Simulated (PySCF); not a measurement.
Geometry:
| atom | x (Å) | y (Å) | z (Å) |
| --- | --- | --- | --- |
| O1 | 0.871 | 1.036 | 0.910 |
| C2 | 1.293 | 0.022 | 1.427 |
| N3 | 1.156 | -1.202 | 0.860 |
| Si4 | 0.321 | -1.330 | -0.705 |
| Se5 | -1.873 | -0.769 | -0.641 |
| Si6 | -1.625 | 1.519 | -0.754 |
| H7 | 1.825 | 0.032 | 2.407 |
| H8 | 1.486 | -2.007 | 1.382 |
| H9 | 1.053 | -0.509 | -1.703 |
| H10 | 0.387 | -2.784 | -1.022 |
| H11 | -0.423 | 1.867 | -1.558 |
| H12 | -1.613 | 2.146 | 0.593 |
| H13 | -2.854 | 1.962 | -1.480 |

Geometry: PBE0-D3(BJ)/def2-SVP; GIAO absolute shieldings from PySCF 2.14.0 with density-fitted response routines, gas phase, non-relativistic, averaged over equivalent atoms.

At PBE0/pcSseg-1 (175 basis functions, 27 s wall time on 1 thread of an Arm Neoverse V2, shared host):
| atoms | σ (ppm) |
| --- | --- |
| O1 | -125.1 |
| C2 | 15.4 |
| N3 | 125.4 |
| Si4 | 372.4 |
| Si6 | 393.6 |
| Se5 | 2294.7 |
| H7 | 23.06 |
| H9/H10 | 25.96 |
| H11/H12/H13 | 26.39 |
| H8 | 26.59 |

Question: What do these become at PBE0/pcSseg-2?

Answer: 
```tsv
atoms	σ at PBE0/pcSseg-2	change
O1	-121.8	+3.3
C2	10.9	-4.5
N3	121.3	-4.1
Si4	363.4	-9.0
Si6	385.9	-7.7
Se5	2261.8	-32.9
H7	22.72	-0.34
H9/H10	25.88	-0.08
H11/H12/H13	26.32	-0.07
H8	26.11	-0.48
```

The largest change is at Se5 (selenium bonded to 2 Si). Cost: 355 basis functions, 64 s wall time on 1 thread of an Arm Neoverse V2, shared host.

Relativistic effects, spin–orbit coupling among them, are left out; they matter for Se and for the light atoms bonded to it. Hydrogen bonding in solution deshields acid and N–H amide carbonyl carbons by as much as 10 ppm beyond these values.
